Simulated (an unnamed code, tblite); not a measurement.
Cost and result up the ladder for Li₈Cl₈ (started as a model of: 1x4x4 LiCl rock-salt block) (16 atoms). Total charge 0; singlet. Geometry: PBE0-D4/def2-SVP.

```xyz
16

Li    3.1522    2.9551    0.2468
Cl    1.4865    3.0218   -1.1778
Li    0.6328    1.6801   -2.8425
Cl   -1.0255    1.4514   -4.2559
Cl    2.9961    1.1842    1.5304
Li    1.0929    1.0279    0.0872
Cl    0.5440   -0.4403   -1.6616
Li   -1.4716   -0.2935   -3.0084
Li    1.4734    0.2913    3.0080
Cl   -0.5447    0.4411    1.6654
Li   -1.0958   -1.0249   -0.0851
Cl   -2.9971   -1.1826   -1.5312
Cl    1.0298   -1.4559    4.2532
Li   -0.6316   -1.6811    2.8427
Cl   -1.4888   -3.0198    1.1780
Li   -3.1525   -2.9547   -0.2491
```

The unnamed code on 4 threads of Intel Xeon on a shared host; xTB runs through tblite. Times are rough, summed over both states, and most runs start from the orbitals of an earlier one. PBE0-D4/def2-TZVP serves as the yardstick here, not as an exact answer. The other state is a doublet.

The xTB rows come from tblite. HOMO above LUMO, or a gap near zero within one spin, warns that the state may not be the lowest or that an electron is smeared out.

Raw xTB energies of ions are shifted by several eV.

```
                     level  functions  wall time
                  GFN1-xTB        104          -
                  GFN2-xTB        104          -
          PBE-D4/def2-TZVP        408       60 s
HF/def2-TZVP (with forces)        408      100 s
         PBE0-D4/def2-TZVP        408    2.4 min
```

Estimate what each level gives for the vertical IE (eV).


```tsv
level	vertical IE (eV)	difference from PBE0-D4/def2-TZVP (eV)	remarks
GFN1-xTB	14.07	4.60	–
GFN2-xTB	12.71	3.24	–
PBE-D4/def2-TZVP	8.72	-0.75	gap within one spin near zero (+1 doublet)
HF/def2-TZVP (with forces)	9.34	-0.13	–
PBE0-D4/def2-TZVP	9.47	0.00	–
```
